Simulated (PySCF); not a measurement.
Spectrum to structure. Method used: TDDFT wB97X-D/def2-SVPD, vertical, gas phase, core orbitals frozen in the response in PySCF. Geometries: PBE0-D3(BJ)/def2-SVP, one conformer each.

```
state  E (eV)       f  main configurations (H = HOMO, L = LUMO)
   S1    3.57   0.011                                 H→L (99%)
   S2    5.32   0.517                               H-1→L (93%)
   S3    6.31  0.0002     H-4→L (56%), H-5→L (22%), H-2→L (11%)
   S4    6.78  0.0032                               H→L+1 (76%)
   S5    6.86  0.0036     H-3→L (46%), H-6→L (24%), H-2→L (17%)
   S6    7.16   0.102     H→L+2 (52%), H→L+4 (14%), H→L+5 (10%)
   S7    7.19   0.019     H-2→L (30%), H-3→L (12%), H-7→L (12%)
   S8    7.21   0.329                               H→L+3 (68%)
   S9    7.48  0.0002    H-6→L (18%), H-2→L (16%), H-10→L (13%)
  S10    7.54   0.019  H→L+5 (52%), H-1→L+2 (12%), H-1→L+1 (9%)
```

Orbital energies (eV): HOMO-3 -11.27, HOMO-2 -11.23, HOMO-1 -9.45, HOMO -8.56, LUMO -0.56, LUMO+1 2.07, LUMO+2 2.40.

Question: Which structure fits? All have the formula C9H9N.
A. `NCC#CC1=CC=CC=C1`
B. `C=C1C=CC([C@@H](C)C#N)=C1`
C. `C#C/C(C#N)=C\CC(=C)C`

Answer: B. Its S1, at 3.57 eV, is the lowest among the candidates; the nearest of the others has S1 at 5.16 eV. S1 is HOMO→LUMO (99%). Löwdin shares by element: HOMO carbon 84% or more (atoms not listed hold the other 16%); LUMO carbon 65% or more (atoms not listed hold the other 35%). At the same level the other candidates give, for their lowest levels:
- `NCC#Cc1ccccc1`: 5.16 eV (f 0.001); 5.24 eV (f 0.391); 5.54 eV (f 0.000); 6.09 eV (f 0.000); 6.48 eV (f 0.282); T1 3.63 eV; HOMO -8.35, LUMO 0.70 eV
- `C#C/C(C#N)=C\CC(=C)C`: 5.20 eV (f 0.379); 5.29 eV (f 0.016); 5.58 eV (f 0.001); 6.01 eV (f 0.000); 6.50 eV (f 0.153); T1 3.17 eV; HOMO -9.32, LUMO -0.38 eV

Conformer computed: `[CH2:1]=[C:2]1[CH:3]=[CH:4][C:5]([C@@H:6]([CH3:7])[C:8]#[N:9])=[CH:10]1`: C4–C5–C6–C7 -68°.
Triplets come from the Tamm–Dancoff approximation.

Timing: 3 timed runs behind this (TDDFT wB97X-D/def2-SVPD; inputs of 19 atoms) took 5 to 7.3 min of wall time each, on one thread (processor not recorded).
